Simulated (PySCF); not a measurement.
Species: C6H7N3 (charge +1 and doublet state).
SMILES with atom numbers: `[H]/[N:9]=[CH:8]/[C:7]1=[N:6][CH:5][CH+:4][N:3]=[C:2]1[CH3:1]` (hydrogens: H10, H11, H12 on C1; H13 on C4; H14 on C5; H15 on C8; H16 on N9)

Geometry (GFN2-xTB, Å), atoms numbered from 1 in this order:
```xyz
16
C6H7N3 angstrom
C     -0.9026    1.6550   -0.4859
C      0.1620    0.6825   -0.2146
N      1.4258    0.9992   -0.3380
C      2.4218    0.1962   -0.1066
C      2.1485   -1.1185    0.3086
N      0.9011   -1.4652    0.4339
C     -0.1052   -0.6686    0.2031
C     -1.4742   -1.1756    0.3760
N     -2.4779   -0.4630    0.1814
H     -0.4675    2.5857   -0.8429
H     -1.4837    1.8475    0.4167
H     -1.6057    1.2683   -1.2239
H      3.4288    0.5657   -0.2390
H      2.9203   -1.8413    0.5255
H     -1.4868   -2.2253    0.6878
H     -3.4123   -0.8339    0.3064
```

The hyperfine couplings belong to this conformer and change with its torsions.

Computed with PySCF, UKS B3LYP, pcH-1 on C H N, non-relativistic, mean-field spin-orbit, GIAO. One conformer (not necessarily the lowest) at the GFN2-xTB geometry, without solvent, vibrations or thermal averaging. A GFN2-xTB geometry isn't a minimum of the functional, and hyperfine couplings can be far from their values at a DFT geometry, by a factor of two or more for some ions and for spin on atoms past the first row. The SCF solution wasn't tested for stability.

Problem. The isotropic 14N couplings are +55.7, +47.8, +28.4 MHz. Assign them to N3; N6; N9.

Solution. 
```
site  a_iso (MHz)  ρ(0) (bohr⁻³)                 position  distance from N3 (Å)  spin population  largest |T| (MHz)
  N3        +55.7        +0.1723  largest spin population                  0.00            +0.35               31.4
  N6        +47.8        +0.1480         a main spin site                  2.64            +0.25               23.0
  N9        +28.4        +0.0879          3 bonds from N6                  4.20            +0.13               11.0
```

Problem. The isotropic 1H couplings, averaged over equivalent nuclei, are +96.6, +81.8, +60.9, +36.0, +9.6 MHz. Assign them to H10/H11/H12; H13; H14; H15; H16.

Solution. 
```csv
site,a_iso (MHz),ρ(0) (bohr⁻³),position,distance from N3 (Å),bound to,spin population there,largest |T| (MHz)
H10/H11/H12,+9.6,+0.0021,3 bonds from N3,2.94,C1,+0.02,4.0
H13,+81.8,+0.0183,2 bonds from N3,2.05,C4,+0.01,9.8
H14,+60.9,+0.0136,2 bonds from N6,3.32,C5,+0.03,9.0
H15,+96.6,+0.0216,3 bonds from N6,4.46,C8,0.00,4.1
H16,+36.0,+0.0081,"4 bonds from N6, on N9 of spin population +0.13",5.21,N9,+0.13,11.4
```

ρ(0) is the spin density at the nucleus and T the dipolar tensor; entries for several nuclei are means. Largest spin populations (Mulliken): N3 (+0.35), N6 (+0.25) and N9 (+0.13). Main spin sites, with 60 % or more of the largest population: N3, N6; positions count bonds from the nearest.

Means are taken over nuclei equivalent by connectivity, which assumes that they swap fast. The three 1H nuclei of mean +9.6 MHz run from -3.7 to 33.8 MHz in the frozen geometry.

C5, the radical centre as drawn in `[H]/N=C/C1=N[CH][CH+]N=C1C`, holds a spin population of +0.03 out of 1.

On one thread of an Arm Neoverse V1, shared host with 32 logical CPUs at a one-minute load of 21, this took 91 s (with the writing of density and orbital grids) and 1.1 GiB of memory at its peak.
